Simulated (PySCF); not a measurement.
# Static response to an electric field

Species: trans-Ti(NCMe)2F4, C4H6F4N2Ti (singlet state).
Geometry (PBE0-D3(BJ)/def2-SVP, Å), atoms numbered from 1 in this order:
```xyz
17
C4H6F4N2Ti angstrom
Ti     0.1062   -0.0142    0.0035
N      0.0887   -0.0061    2.2518
C      0.0271    0.0001    3.4005
C     -0.0488    0.0080    4.8457
H      0.4478    0.9063    5.2390
H      0.4500   -0.8848    5.2487
H     -1.1008    0.0083    5.1647
N      0.0507   -0.0115   -2.2448
C     -0.0167   -0.0005   -3.3932
C     -0.1007    0.0113   -4.8379
H     -0.7357   -0.8176   -5.1813
H      0.9043   -0.1038   -5.2682
H     -0.5314    0.9631   -5.1798
F      1.8441   -0.0120    0.3807
F     -1.6347   -0.0202    0.3769
F      0.1065    1.7256   -0.3709
F      0.1149   -1.7527   -0.3752
```

Level: CAM-B3LYP/def2-SVPD (PySCF), static field, nuclei fixed, core orbitals frozen in the response. The polarisability tensor in these axes (au):

```
x    78.74  -0.01   0.41
y    -0.01  78.63  -0.01
z     0.41  -0.01 132.16
```

Question: What are the eigenvalues, a third of the trace, and Δα (Δα² = ½Σ(αi − αj)² over the three pairs)?

Answer: Principal values 78.63, 78.74 and 132.17 au; mean 96.51 au = 14.30 Å³ = 15.91 × 10⁻⁴⁰ C²·m²/J; Δα = 53.48 au (55 % of the mean).

Question: What is the dipole moment, and where does it point?

Answer: (-0.57, 0.08, 0.01) D, 0.58 D in size, pointing from the negative to the positive side. Measured along this direction, the outermost atoms are F14 at the negative end and F15 at the positive end.

Question: Find the Langevin capture rate constant for NO+ (29.998 u) meeting this molecule (205.995 u), k = 2.342 × 10⁻⁹ cm³/s × √(α in Å³ / reduced mass in u).

Answer: The reduced mass is 26.18 u, so k = 1.73 × 10⁻⁹ cm³/s. The formula leaves out the permanent dipole, which adds to the capture rate.

Question: What would n − 1 = 2πNα be for an ideal gas of these molecules at 273.15 K and 1 atm, electronic part alone?

Answer: N = p/kT = 2.6868 × 10¹⁹ cm⁻³, so n − 1 = 2π × N × 14.30 × 10⁻²⁴ cm³ = 2414 × 10⁻⁶ at long wavelengths, for an ideal gas.

Question: What are the principal values of the traceless quadrupole moment, Θ = ½Σq(3rr − r²1), about the centre of nuclear charge?

Answer: -41.79, -41.73, 83.52 D·Å. The values depend on the origin, since the dipole doesn't vanish. The electronic extent ⟨r²⟩ about the same centre is 2883 bohr², a root-mean-square distance of 2.81 Å for the 102 electrons.

Question: Estimate the molar refractivity from the static electronic polarisability.

Answer: Lorentz–Lorenz: R = (4π/3)N_A α = 2.5225 cm³/(mol·Å³) × 14.30 Å³ = 36.1 cm³/mol, in the limit of long wavelengths.

Geometry: PBE0-D3(BJ)/def2-SVP; no solvent, vibrations or thermal averaging.

Cost: the TDDFT CAM-B3LYP/def2-SVPD run behind this (17 atoms in its input) took 79 s of wall time on 2 threads of Intel Xeon 6975P-C, with a peak memory of 2 GiB. The host was shared, so the time is rough.
